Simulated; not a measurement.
Species: CH₃Se, charge 0, multiplicity 2. SMILES: C[Se]
Geometry from a B3LYP-D3(BJ)/def2-TZVP optimisation:
```xyz
5

C      0.7415    -1.2865    -0.3234
Se    -0.2139     0.3661     0.0914
H      1.7858    -1.1116    -0.0572
H      0.6798    -1.5062    -1.3862
H      0.3576    -2.1092     0.2745
```
Charge 0, spin multiplicity 2.

Wanted: atomisation energy, in kcal/mol. Set-up: six Cartesian d functions in 6-31G* and its kin unless marked 5d; spin-orbit terms left out; atomisation electronic, to ground-state atoms; UHF or UKS for open shells; valence correlation only (noble-gas shells and the d and f shells of earlier blocks); non-relativistic; dispersion terms only where a functional's name holds one. Ab initio and DFT rows: single points at B3LYP-D3(BJ) geometries.

| species | coefficient | E at MP2/6-31G*, Eh | E at wB97M-V/def2-TZVPD, Eh |
|---|---|---|---|
| C[Se] (CH3Se) | -1 | -2439.36137 | -2441.28214 |
| C atom | +1 | -37.73297 | -37.84643 |
| H atom | +3 | -0.49823 | -0.49411 |
| Se atom | +1 | -2399.59822 | -2401.35853 |

 1 Eh = 627.5095 kcal/mol.

Q: Work the quantity out at each level.

A: 
- MP2/6-31G*: the sum of coefficient times E is 0.53549 Eh, or 336.03 kcal/mol. Result: 336.0 kcal/mol.
- wB97M-V/def2-TZVPD: the sum of coefficient times E is 0.59485 Eh, or 373.27 kcal/mol. Result: 373.3 kcal/mol.
